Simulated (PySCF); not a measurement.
All of these have the formula C6H4N2. The calculation used TDDFT PBE0/def2-SVPD, vertical, gas phase, core orbitals frozen in the response in PySCF 2.14.0, density-fitted response routines. Geometries: GFN2-xTB; one conformer of each isolated species. Triplets are in the Tamm–Dancoff approximation.

A. `C=C/C(C#N)=C\C#N`
B. `N#Cc1cccnc1`
C. `CC#CC(C#N)C#N`

Lowest singlet levels (six at most, fewer where fewer were computed) with oscillator strengths:

1. 6.49 eV (f 0.000); 6.71 eV (f 0.003 summed over 2 states); 7.02 eV (f 0.001); 7.08 eV (f 0.001) [of 6 roots; the last level is left out, as the window may have cut its degenerate partner]; T1 5.34 eV
2. 4.71 eV (f 0.489); 5.47 eV (f 0.000); 5.63 eV (f 0.110); 5.87 eV (f 0.000); 6.44 eV (f 0.000); 6.60 eV (f 0.000); T1 2.50 eV
3. 4.50 eV (f 0.001); 4.91 eV (f 0.003); 5.37 eV (f 0.070); 5.83 eV (f 0.191); 6.51 eV (f 0.000); 6.78 eV (f 0.287); T1 3.83 eV

Question: Match each spectrum to its molecule.

Answer: 1 = C, 2 = A, 3 = B.
- A: S1 at 4.71 eV, HOMO→LUMO (95%); Löwdin shares by element: HOMO carbon 68% or more (atoms not listed hold the other 32%); LUMO carbon 55% or more, nitrogen 11% or more (atoms not listed hold the other 34%); HOMO -8.10 and LUMO -3.23 eV; point group Cs, 4 of its 6 listed states under f = 0.0005.
- B: S1 at 4.50 eV, HOMO→LUMO (99%); Löwdin shares by element: HOMO nitrogen 58% or more, carbon 26% or more (atoms not listed hold the other 16%); LUMO carbon 52% or more, nitrogen 11% or more (atoms not listed hold the other 37%); HOMO -8.11 and LUMO -2.03 eV; point group Cs, 1 of its 6 listed states under f = 0.0005.
- C: S1 at 6.49 eV, HOMO→LUMO+2 (67%), HOMO-1→LUMO (12%), HOMO-1→LUMO+1 (9%); Löwdin shares by element: HOMO (one of a set within 0.03 eV) carbon 89% or more; LUMO nitrogen 29%, hydrogen 17% or more, carbon 17% or more (atoms not listed hold the other 37%); HOMO -8.60 and LUMO -0.42 eV.

Time and hardware: 3 timed runs behind this (TDDFT PBE0/def2-SVPD; inputs of 12 atoms) took 26 to 63 s of wall time each, on one thread (processor not recorded).
